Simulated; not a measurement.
Calculated with an electronic-structure code (gas phase, PBE0-D4/def2-TZVP geometries, no zero-point term in ΔE). CBS: MP2 limit from def2 TZ/QZ plus the TZ coupled-cluster correction, frozen cores. This one scheme is used for every species. DFT in def2-TZVPP. HSE06 is defined as in plane-wave codes. Each species was taken in one conformer, which may not be the lowest.

Consider the redistribution: `O=C=[N][Al]([F])[Cl]` + `OB(Cl)CF` → `O=C=[N][Al]([F])[F]` + `OB(Cl)CCl`.

`O=C=[N][Al]([F])[Cl]`:

```xyz
6

O    -1.347   -2.617   -0.049
C    -0.772   -1.607   -0.062
N    -0.173   -0.571   -0.080
Al    0.580    0.998   -0.019
F     2.009    1.225   -0.775
Cl   -0.297    2.573    0.986
```

`OB(Cl)CF`:

Z-matrix (Å, degrees):
```
C
F 1 1.378
B 1 1.580 2 114.3
H 1 1.099 2 108.1 3 -122.5
H 1 1.099 2 108.1 3 122.5
Cl 3 1.749 1 121.0 2 0.3
O 3 1.349 1 121.4 2 -179.8
H 7 0.961 3 114.5 1 0.1
```

`O=C=[N][Al]([F])[F]`:

Cartesian coordinates in Å:
```
O -2.098 1.956 0.495
C -1.258 1.177 0.300
N -0.393 0.376 0.100
Al 0.854 -0.797 -0.203
F 1.758 -1.379 1.024
F 1.137 -1.332 -1.717
```

`OB(Cl)CCl`:

```xyz
8

O    -1.328   -1.070   -0.227
B    -0.150   -0.539   -0.567
Cl    0.654   -1.121   -2.020
C     0.575    0.589    0.261
Cl   -0.369    1.067    1.703
H    -1.665   -0.669    0.586
H     0.728    1.485   -0.343
H     1.556    0.258    0.606
```

```
             level  ΔE (eV)
       LDA (SPW92)    -0.74
          HSE06-D4    -0.69
             BHLYP    -0.68
      MP2/def2-SVP    -0.72
     CCSD/def2-SVP    -0.63
  CCSD(T)/def2-SVP    -0.64
    MP2/def2-TZVPP    -0.86
SCS-MP2/def2-TZVPP    -0.81
```

(1) What does CCSD(T)/CBS give? (Estimate.)

Largest T1 diagnostic among the species: 0.015.

Answers

(1) Computed: -0.81 eV. The listed levels differ from it by 0.07, 0.12, 0.13, 0.09, 0.18, 0.17, -0.05, 0.00 eV.

At CCSD(T), def2-SVP lies +0.17 eV from the extrapolated value and def2-TZVPP +0.03 eV. Leaving LDA and LC-ωPBE aside and taking each functional with its dispersion term where it has one, the values, not all of them listed here, spread over 0.08 eV, from B2PLYP to B97M-V. LDA lies −0.04 eV from PBE without D4. In def2-TZVPP, CCSD(T) changes the Hartree–Fock value by −0.19 eV (the triples alone add −0.02 eV) and MP2 changes it by −0.27 eV.

CCSD(T)/CBS has its own doubt, a few kJ/mol and more with outer-core shells, so smaller differences from it don't rank the levels.

Wall times of runs on species here (6 to 8 atoms): PBE0-D4/def2-TZVPP single point (4 runs), 3 to 5.5 s each on 2 threads; HSE06-D4/def2-TZVPP single point, 3.4 s on 2 threads; CCSD(T)/def2-SVP single point (4 runs), 3.8 to 6 s each on 2 threads; B97M-V/def2-TZVPP single point (4 runs), 6.5 to 16 s each on 2 threads; CCSD(T)/def2-TZVPP single point (4 runs), 9.5 s to 2.9 min each on 2 threads, plus one NVIDIA H100 GPU for one of the runs; PBE0-D4/def2-TZVP vibrational analysis (4 runs), 1.8 to 3.5 min each on 2 threads. They ran on Arm Neoverse V1 or Arm Neoverse V2 (where recorded). Some hosts and some GPUs were shared, so the times are rough. The program was a development build.
